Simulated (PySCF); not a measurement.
# Assigning NMR signals

Cartesian coordinates in Å; atom numbers follow the order of the lines, from 1:
```xyz
31

In   -0.0344    0.1731   -0.7942
S    -0.1582   -0.0986    1.9839
C     1.1335    1.0656    2.4633
C     0.6946   -1.6723    2.2024
H     2.0370    0.9211    1.8542
H     1.3690    0.9607    3.5319
H     0.7336    2.0723    2.2791
H     1.6178   -1.7050    1.6071
H     0.9159   -1.8434    3.2654
H     0.0096   -2.4535    1.8460
C     2.1607    0.0580   -0.9819
C     2.6353   -0.2822   -2.3919
H     2.5354   -0.7006   -0.2710
H     2.5911    1.0213   -0.6583
H     3.7357   -0.3494   -2.4676
H     2.2334   -1.2488   -2.7391
H     2.3154    0.4747   -3.1274
C    -0.9920    2.1513   -0.8145
C    -2.2472    2.2656    0.0432
H    -1.2260    2.3913   -1.8662
H    -0.2375    2.8946   -0.5036
H    -2.6915    3.2773    0.0160
H    -3.0318    1.5636   -0.2827
H    -2.0497    2.0347    1.1041
C    -1.1841   -1.6657   -1.1531
C    -2.5126   -1.7484   -0.4098
H    -0.5360   -2.5195   -0.8881
H    -1.3490   -1.7520   -2.2411
H    -3.0415   -2.7029   -0.5845
H    -2.3872   -1.6513    0.6828
H    -3.2010   -0.9423   -0.7110
```

Calculated, not measured (PySCF 2.14): shielding tensors at PBE0/pcSseg-1 (def2-TZVP on In) (GIAO), PBE0-D3(BJ)/def2-SVP structure. One computed conformer, scalar relativity only through the core potential, rapidly exchanging positions averaged, in vacuum.

δ = σ(ref) − σ, references computed at the same level: TMS for 13C and 1H.

Task: Assign these signals to the numbered atoms. 13C{1H} NMR (computed): δ 20.3, 15.2, 5.3.

Result: 
20.3 → C3/C4, carbon bonded to S, 3 H
15.2 → C12/C19/C26, carbon bonded to C, 3 H
5.3 → C11/C18/C25, carbon bonded to C, In, 2 H

Task: Assign these signals to the numbered atoms. 1H NMR (500 MHz, computed): δ 2.02 (s, 6H), 1.24 (t, 9H), 0.41 (q, 6H).

Result: 
2.02 → H5/H6/H7/H8/H9/H10, hydrogen on a carbon bonded to S
1.24 → H15/H16/H17/H22/H23/H24/H29/H30/H31, hydrogen on a carbon bonded to C
0.41 → H13/H14/H20/H21/H27/H28, hydrogen on a carbon bonded to C, In

In is described by an effective core potential, so it has no shielding of its own here; spin–orbit effects on the atoms bonded to it, which can be large, are absent, and the values of these neighbours are rough. Shifts are as computed, not scaled to solution data. Of 1313 compounds with measured shifts, 239 miss one by over three times the rms of a fit or turn the order of signals round; such compounds aren't used in these exercises. Multiplicities follow the n + 1 count of equivalent neighbours, as no J values were calculated; m marks all less simple cases, F and P coupling included.

Cost: the PBE0/pcSseg-1 In:def2-TZVP NMR shielding run behind this (31 atoms in its input) took 2 min (wall time) on 2 threads of Intel Xeon Platinum 8259CL, with a peak memory of 2.5 GiB. The host was shared with other jobs.
